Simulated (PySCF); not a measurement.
A PySCF script (with the pyscf-properties extension) for the NMR shieldings of SMILES C=C[C@H](C#CC)C[CH2][GeH3], C$_{8}$H$_{14}$Ge, on a GFN2-xTB geometry:

```python
import basis_set_exchange as bse
import numpy as np
from pyscf import gto, dft
from pyscf.prop import nmr

atoms = """
C    -1.059059   -2.696663   -0.225236
C    -0.854666   -1.436541   -0.557445
C    -0.506195   -0.349335    0.420479
C    -1.562572    0.653991    0.407401
C    -2.432639    1.477210    0.363703
C    -3.486278    2.469735    0.337179
C     0.839983    0.303737    0.059493
C     1.989581   -0.695321    0.126613
Ge    3.727863    0.138280   -0.326924
H    -0.984873   -3.034870    0.796194
H    -1.309354   -3.446881   -0.956422
H    -0.937955   -1.113897   -1.587442
H    -0.437969   -0.775528    1.429369
H    -4.178409    2.300546    1.161964
H    -4.035151    2.406370   -0.602393
H    -3.062514    3.469485    0.431862
H     1.026143    1.132058    0.748513
H     0.773485    0.722502   -0.948405
H     2.045149   -1.122798    1.129701
H     1.792752   -1.522996   -0.557309
H     4.669107    0.166608    0.835413
H     3.541930    1.555089   -0.767987
H     4.436890   -0.573796   -1.435303
"""
names = dict.fromkeys(["C", "Ge", "H"], "pcSseg-1")
basis = {el: gto.basis.parse(bse.get_basis(n, elements=[el], fmt="nwchem")) for el, n in names.items()}
mol = gto.M(atom=atoms, basis=basis, charge=0, verbose=0)
mf = dft.RKS(mol, xc="PBE0")
mf.grids.level = 2
mf.grids.alignment = dft.numint.BLKSIZE   # the property module wants whole blocks of grid points
mf.conv_tol = 1e-9
mf.kernel()

calc = nmr.RKS(mf)   # GIAO
C = mf.mo_coeff
Co = C[:, mf.mo_occ > 0]
resp = mf.gen_response(singlet=True, hermi=2)
def vind(x):   # induced exchange potential for any number of trial vectors
    d = np.einsum("pi,xij,qj->xpq", C, 2 * x.reshape(-1, C.shape[1], Co.shape[1]), Co, optimize=True)
    return np.einsum("xpq,pi,qj->xij", resp(d - d.transpose(0, 2, 1)), C, Co, optimize=True).ravel()
mo1, _ = nmr.rhf.solve_mo1(calc, with_cphf=vind)
sigma = calc.kernel(mo1)
for i, s in enumerate(sigma):   # ppm
    w = np.linalg.eigvalsh((s + s.T) / 2)
    print("%2d %-2s iso %8.1f  s11 %8.1f  s22 %8.1f  s33 %8.1f" % (i, mol.atom_pure_symbol(i), w.mean(), *w))
```

**Question.** What are the results?

**Answer.** 
```
 0 C  iso     63.6  s11    -49.6  s22     82.0  s33    158.4
 1 C  iso     37.9  s11    -81.8  s22     50.6  s33    144.9
 2 C  iso    143.2  s11    136.4  s22    143.8  s33    149.2
 3 C  iso     99.7  s11      4.5  s22     14.8  s33    279.8
 4 C  iso    101.4  s11     20.4  s22     28.0  s33    255.8
 5 C  iso    182.1  s11    174.7  s22    174.8  s33    196.6
 6 C  iso    148.4  s11    127.8  s22    143.2  s33    174.3
 7 C  iso    178.5  s11    165.3  s22    177.8  s33    192.5
 8 Ge iso   1567.8  s11   1465.1  s22   1529.8  s33   1708.6
 9 H  iso     26.4  s11     22.3  s22     25.8  s33     31.0
10 H  iso     26.3  s11     23.0  s22     25.5  s33     30.6
11 H  iso     26.0  s11     23.0  s22     26.2  s33     28.7
12 H  iso     29.1  s11     25.8  s22     29.4  s33     32.2
13 H  iso     29.7  s11     24.4  s22     27.9  s33     36.9
14 H  iso     29.8  s11     24.4  s22     28.2  s33     36.7
15 H  iso     29.7  s11     24.3  s22     28.3  s33     36.6
16 H  iso     29.9  s11     24.0  s22     32.1  s33     33.4
17 H  iso     30.3  s11     25.1  s22     32.0  s33     33.9
18 H  iso     31.1  s11     24.8  s22     31.3  s33     37.3
19 H  iso     30.5  s11     23.4  s22     31.7  s33     36.4
20 H  iso     28.2  s11     21.3  s22     23.0  s33     40.3
21 H  iso     28.5  s11     21.4  s22     24.7  s33     39.3
22 H  iso     28.2  s11     21.2  s22     23.1  s33     40.3
```

These numbers come from an equivalent density-fitted implementation of the same equations, which agrees with the script to about 0.01 ppm for H and up to a few tenths of a ppm for heavy atoms, so last digits may differ.

Relativistic effects, spin–orbit coupling among them, are left out; they matter for Ge and for the light atoms bonded to it.

Size and cost of the density-fitted run: 247 basis functions, 120 s wall time on 1 thread of an Arm Neoverse N1, shared host; peak memory 1.1 GiB.
